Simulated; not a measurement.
Relaxation of H4O3Si2 (intended: SMILES O[SiH]1O[SiH2]O1; torsions set: H6-O1-Si2-O3 = 180 deg). Method: PBE0/def2-TZVP, restricted as run.

Input:
```yaml
crystal:
  periodic: [false, false, false]
  atoms:
    - { symbol: O, position_ang: [1.3853, 0.8723, 1.4391] }
    - { symbol: Si, position_ang: [-0.044, 0.0988, 0.8865] }
    - { symbol: O, position_ang: [-0.8273, 1.0416, -0.3138] }
    - { symbol: Si, position_ang: [-0.4592, -0.1972, -1.4442] }
    - { symbol: O, position_ang: [0.3263, -1.1386, -0.2423] }
    - { symbol: H, position_ang: [1.7549, 0.2545, 2.119] }
    - { symbol: H, position_ang: [-0.9466, -0.3438, 1.96] }
    - { symbol: H, position_ang: [-1.6774, -0.8579, -1.9367] }
    - { symbol: H, position_ang: [0.4879, 0.2704, -2.4677] }
basis:
  gaussian: { orbitals: def2-TZVP }
hamiltonian:
  xc: pbe0
magnetization:
  spin_polarized: false
relax:
  f_tol: 0.004
  max_steps: 150
  escape_saddle: false
```

Output:

```
[...]
these checks for a lower state are left out or cut short: starts, cluster_reference, orbital_swaps, neighbouring_geometries, increment
integrals: 0.11 GiB planned
1165 factors; their error is unknown
mean field: 0.99 GiB planned
mean field evaluation 32: about -21956.7361 eV, gradient 1.0e1 eV
mean field -21957.11157472 eV, -806.9089673063 hartree, gradient 1.4e-5 eV, S^2 0.000000; 0 other end points of the search recorded, 0 dependent functions left out
the calculation of the forces begins
reference -21957.11160634 eV, -806.9089684681 hartree; 28, 28 occupied and 163, 163 virtual orbitals, 1165 factors
relax step   4: F+E_penalty+E_count = -21957.11157472 eV  Δ(F+E_penalty+E_count) = -2.639e-2 eV  max|allowed force component| = 3.679e-1 eV/Å  Δτ_max = 0.2000 Å  (31 SCF iters, accepted)
these checks for a lower state are left out or cut short: starts, cluster_reference, orbital_swaps, neighbouring_geometries, increment
integrals: 0.11 GiB planned
1165 factors; their error is unknown
mean field: 0.99 GiB planned
mean field -21957.11690896 eV, -806.9091633358 hartree, gradient 2.1e-5 eV, S^2 0.000000; 0 other end points of the search recorded, 0 dependent functions left out
the calculation of the forces begins
reference -21957.11694049 eV, -806.9091644945 hartree; 28, 28 occupied and 163, 163 virtual orbitals, 1165 factors
relax step   5: F+E_penalty+E_count = -21957.11690896 eV  Δ(F+E_penalty+E_count) = -5.334e-3 eV  max|allowed force component| = 3.188e-1 eV/Å  Δτ_max = 0.1251 Å  (30 SCF iters, accepted)
these checks for a lower state are left out or cut short: starts, cluster_reference, orbital_swaps, neighbouring_geometries, increment
integrals: 0.11 GiB planned
1165 factors; their error is unknown
mean field: 0.99 GiB planned
mean field -21957.11793147 eV, -806.9092009123 hartree, gradient 1.0e-5 eV, S^2 0.000000; 0 other end points of the search recorded, 0 dependent functions left out
the calculation of the forces begins
reference -21957.11796293 eV, -806.9092020685 hartree; 28, 28 occupied and 163, 163 virtual orbitals, 1165 factors
relax step   6: F+E_penalty+E_count = -21957.11793147 eV  Δ(F+E_penalty+E_count) = -1.023e-3 eV  max|allowed force component| = 4.490e-1 eV/Å  Δτ_max = 0.0253 Å  (31 SCF iters, accepted)
these checks for a lower state are left out or cut short: starts, cluster_reference, orbital_swaps, neighbouring_geometries, increment
integrals: 0.11 GiB planned
1165 factors; their error is unknown
mean field: 0.99 GiB planned
mean field -21957.12129764 eV, -806.9093246169 hartree, gradient 1.1e-5 eV, S^2 0.000000; 0 other end points of the search recorded, 0 dependent functions left out
the calculation of the forces begins
reference -21957.12132904 eV, -806.9093257708 hartree; 28, 28 occupied and 163, 163 virtual orbitals, 1165 factors
relax step   7: F+E_penalty+E_count = -21957.12129764 eV  Δ(F+E_penalty+E_count) = -3.366e-3 eV  max|allowed force component| = 2.636e-2 eV/Å  Δτ_max = 0.0554 Å  (31 SCF iters, accepted)
these checks for a lower state are left out or cut short: starts, cluster_reference, orbital_swaps, neighbouring_geometries, increment
integrals: 0.11 GiB planned
1165 factors; their error is unknown
mean field: 0.99 GiB planned
mean field evaluation 64: about -21957.1216 eV, gradient 3.1e-3 eV
mean field -21957.12162898 eV, -806.9093367933 hartree, gradient 1.0e-5 eV, S^2 0.000000; 0 other end points of the search recorded, 0 dependent functions left out
the calculation of the forces begins
reference -21957.12166034 eV, -806.9093379458 hartree; 28, 28 occupied and 163, 163 virtual orbitals, 1165 factors
relax step   8: F+E_penalty+E_count = -21957.12162898 eV  Δ(F+E_penalty+E_count) = -3.313e-4 eV  max|allowed force component| = 8.796e-3 eV/Å  Δτ_max = 0.0306 Å  (31 SCF iters, accepted)
these checks for a lower state are left out or cut short: starts, cluster_reference, orbital_swaps, neighbouring_geometries, increment
integrals: 0.11 GiB planned
1165 factors; their error is unknown
mean field: 0.99 GiB planned
mean field -21957.10656729 eV, -806.9087832865 hartree, gradient 1.0e-5 eV, S^2 0.000000; 0 other end points of the search recorded, 0 dependent functions left out
the calculation of the forces begins
reference -21957.10659855 eV, -806.9087844351 hartree; 28, 28 occupied and 163, 163 virtual orbitals, 1165 factors
relax step   9: F+E_penalty+E_count = -21957.10656729 eV  Δ(F+E_penalty+E_count) = +1.506e-2 eV  max|allowed force component| = 9.643e-1 eV/Å  Δτ_max = 0.0292 Å  (31 SCF iters, rejected (line search))
these checks for a lower state are left out or cut short: starts, cluster_reference, orbital_swaps, neighbouring_geometries, increment
integrals: 0.11 GiB planned
1165 factors; their error is unknown
mean field: 0.99 GiB planned
mean field -21957.12169059 eV, -806.9093390576 hartree, gradient 1.0e-5 eV, S^2 0.000000; 0 other end points of the search recorded, 0 dependent functions left out
the calculation of the forces begins
reference -21957.12172194 eV, -806.9093402097 hartree; 28, 28 occupied and 163, 163 virtual orbitals, 1165 factors
relax step  10: F+E_penalty+E_count = -21957.12169059 eV  Δ(F+E_penalty+E_count) = -6.161e-5 eV  max|allowed force component| = 2.117e-3 eV/Å  Δτ_max = 0.0137 Å  (31 SCF iters, accepted)
these checks for a lower state are left out or cut short: starts, cluster_reference, orbital_swaps, neighbouring_geometries, increment
integrals: 0.11 GiB planned
1165 factors; their error is unknown
mean field: 0.99 GiB planned
mean field -21957.12169979 eV, -806.9093393957 hartree, gradient 1.0e-5 eV, S^2 0.000000; 0 other end points of the search recorded, 0 dependent functions left out
the calculation of the forces begins
reference -21957.12173114 eV, -806.9093405477 hartree; 28, 28 occupied and 163, 163 virtual orbitals, 1165 factors
relax step  11: F+E_penalty+E_count = -21957.12169979 eV  Δ(F+E_penalty+E_count) = -9.200e-6 eV  max|allowed force component| = 1.599e-2 eV/Å  Δτ_max = 0.0095 Å  (32 SCF iters, accepted)
these checks for a lower state are left out or cut short: starts, cluster_reference, orbital_swaps, neighbouring_geometries, increment
integrals: 0.11 GiB planned
1165 factors; their error is unknown
mean field: 0.99 GiB planned
mean field -21957.12170146 eV, -806.9093394570 hartree, gradient 1.2e-5 eV, S^2 0.000000; 0 other end points of the search recorded, 0 dependent functions left out
the calculation of the forces begins
reference -21957.12173281 eV, -806.9093406091 hartree; 28, 28 occupied and 163, 163 virtual orbitals, 1165 factors
relax step  12: F+E_penalty+E_count = -21957.12170146 eV  Δ(F+E_penalty+E_count) = -1.669e-6 eV  max|allowed force component| = 9.826e-3 eV/Å  Δτ_max = 0.0005 Å  (22 SCF iters, accepted)
these checks for a lower state are left out or cut short: starts, cluster_reference, orbital_swaps, neighbouring_geometries, increment
integrals: 0.11 GiB planned
1165 factors; their error is unknown
mean field: 0.99 GiB planned
mean field evaluation 96: about -21957.1217 eV, gradient 3.0e-5 eV
mean field -21957.12170409 eV, -806.9093395537 hartree, gradient 6.8e-6 eV, S^2 0.000000; 0 other end points of the search recorded, 0 dependent functions left out
the calculation of the forces begins
reference -21957.12173544 eV, -806.9093407058 hartree; 28, 28 occupied and 163, 163 virtual orbitals, 1165 factors
relax step  13: F+E_penalty+E_count = -21957.12170409 eV  Δ(F+E_penalty+E_count) = -2.632e-6 eV  max|allowed force component| = 7.253e-4 eV/Å  Δτ_max = 0.0014 Å  (24 SCF iters, accepted)
integrals: 0.11 GiB planned
1165 factors; their error is unknown
mean field: 0.99 GiB planned
mean field -21957.12170409 eV, -806.9093395537 hartree, gradient 1.0e-5 eV, S^2 0.000000; 1 other end points of the search recorded, 0 dependent functions left out
the calculation of the forces begins
reference -21957.12173544 eV, -806.9093407058 hartree; 28, 28 occupied and 163, 163 virtual orbitals, 1165 factors
Total energy: -21957.12173544 eV, -806.9093407058 hartree
Atom 0 at     1.443275     0.612886     1.423180 Å, force    -0.000099    -0.000040    -0.000725 eV/Å
Atom 1 at     0.056359     0.009124     0.838707 Å, force     0.000338     0.000071     0.000660 eV/Å
Atom 2 at    -0.683077     0.994650    -0.283815 Å, force     0.000057    -0.000069     0.000091 eV/Å
Atom 3 at    -0.478515    -0.184133    -1.453595 Å, force    -0.000020     0.000124    -0.000040 eV/Å
Atom 4 at     0.273574    -1.164169    -0.325063 Å, force     0.000039    -0.000159    -0.000005 eV/Å
Atom 5 at     1.562249     0.645720     2.372764 Å, force    -0.000189     0.000038     0.000146 eV/Å
Atom 6 at    -0.818918    -0.400292     1.954283 Å, force    -0.000141    -0.000016    -0.000032 eV/Å
Atom 7 at    -1.754730    -0.740104    -1.955286 Å, force     0.000087     0.000080    -0.000127 eV/Å
Atom 8 at     0.399682     0.226417    -2.571276 Å, force    -0.000072    -0.000030     0.000031 eV/Å
Dipole moment:    -0.045145    -0.025739     0.268180 e Å
```

Vibrations at the relaxed geometry, end of the output:

```
Atom 0 at     1.443275     0.612887     1.423180 Å, force    -0.000099    -0.000059    -0.000714 eV/Å
Atom 1 at     0.056359     0.009124     0.838707 Å, force     0.000310     0.000110     0.000602 eV/Å
Atom 2 at    -0.683077     0.994650    -0.283815 Å, force     0.000078    -0.000122     0.000139 eV/Å
Atom 3 at    -0.478515    -0.184133    -1.453595 Å, force    -0.000020     0.000102     0.000008 eV/Å
Atom 4 at     0.273574    -1.164168    -0.325063 Å, force     0.000055    -0.000099    -0.000043 eV/Å
Atom 5 at     1.562249     0.645720     2.372764 Å, force    -0.000192     0.000032     0.000150 eV/Å
Atom 6 at    -0.818918    -0.400292     1.954283 Å, force    -0.000143     0.000001    -0.000030 eV/Å
Atom 7 at    -1.754730    -0.740104    -1.955286 Å, force     0.000084     0.000083    -0.000134 eV/Å
Atom 8 at     0.399682     0.226417    -2.571276 Å, force    -0.000072    -0.000048     0.000022 eV/Å
Dipole moment:    -0.045146    -0.025739     0.268180 e Å
Vibrations: 116.83 157.94 282.23 379.75 562.89 609.49 678.80 706.40 729.45 761.32 835.59 846.02 879.04 893.53 972.86 996.20 1037.06 2257.59 2261.35 2275.14 3938.29 cm⁻¹, zero-point energy 1.374845 eV
```

Outcome: the intended bonds are there; minimum. Another start of this set ends 1.27 kcal/mol lower at this level (same bonds; that end against this one: another conformation, H–O–Si–O torsions 52° against 129°; Cs). Bonds are judged by distance (1.2 times the sum of covalent radii, 1.32 for bridging hydrogen, 1.5 where pieces are held stiffly; atoms across a flat four-ring of two O, N, S or halogen bridges, and doubly bridged s-block atoms, are not joined).
